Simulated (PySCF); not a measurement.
PySCF input:

```python
from pyscf import gto, scf, dft

mol = gto.M(
    atom='''
    F     0.66129131    0.55969475   -0.91586189
    H     0.63578828    0.50609220   -1.85111092
    O    -0.64788078   -0.54862392    0.88881943
    H    -0.09629522   -1.12242228    1.45431959
    H    -0.13496538   -0.11661944    0.11449407
    H    -1.17310316    0.08468821    1.41449881
    ''',
    basis='def2-tzvpd',
    charge=1,
    spin=0,
    verbose=4,
)

mf = dft.RKS(mol, xc='pw6b95').density_fit(auxbasis='def2-universal-jkfit')
mf.grids.level = 3
mf.conv_tol = 1e-9
mf.max_cycle = 100
mf.max_memory = 1500
mf.kernel()
if not mf.converged:
    mf = mf.newton()
    mf.kernel(mf.make_rdm1())
mf.analyze()
```

**Question.** What final total energy does it print?

**Answer.** -177.44065 Eh (PW6B95/def2-TZVPD).

It need not be the lowest isomer of its formula.
